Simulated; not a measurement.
The americium ion Am4+, 91 electrons, occupied as [Rn] 5f5. Method: scalar-relativistic Kohn-Sham, LDA (Slater exchange, Perdew-Wang correlation), spin-unpolarised, spherical densities, point nucleus; computed with a radial shooting solver on a logarithmic mesh with Libxc functionals.

Unscreened Slater integrals over Kohn-Sham orbitals (cm^-1). Empty in this configuration: 6d.

integral    value
F0(5f,5f)  168150
F2(5f,5f)   84220
F4(5f,5f)   55104
F6(5f,5f)   40480
F0(5f,6p)  135830
F2(5f,6p)   61297
G2(5f,6p)   40214
G4(5f,6p)   29963
F0(5f,6s)  154350
G3(5f,6s)   49259
F0(5f,5d)  195060
F2(5f,5d)   93207
F4(5f,5d)   60201
G1(5f,5d)  110990
G3(5f,5d)   68665
G5(5f,5d)   49039
F0(5f,6d)  106920
F2(5f,6d)   38173
F4(5f,6d)   20889
G1(5f,6d)   20682
G3(5f,6d)   16376
G5(5f,6d)   12611
F0(6p,6p)  120970
F2(6p,6p)   66568
F0(6p,6s)  131260
G1(6p,6s)   82061
F0(6p,5d)  146850
F2(6p,5d)   49813
G1(6p,5d)   14567
G3(6p,5d)   14029
F0(6p,6d)  100360
F2(6p,6d)   50144
G1(6p,6d)   55665
G3(6p,6d)   35387
F0(6s,6s)  146330
F0(6s,5d)  171750
G2(6s,5d)   29917
F0(6s,6d)  105010
G2(6s,6d)   28440
F0(5d,5d)  240570
F2(5d,5d)  127380
F4(5d,5d)   86879
F0(5d,6d)  112040
F2(5d,6d)   27125
F4(5d,6d)   11980
G0(5d,6d)  4995.6
G2(5d,6d)  6538.9
G4(5d,6d)  5634.1
F0(6d,6d)   88925
F2(6d,6d)   48641
F4(6d,6d)   33064

Derived for the open shells (J is the average intra-shell exchange parameter used in DFT+U). 5f: F4/F2 = 0.654, F6/F2 = 0.481, J = (286 F2 + 195 F4 + 250 F6)/6435 = 6986 cm^-1.

Timing: the run behind this needed 0.19 s (wall time) on one thread (processor not recorded).
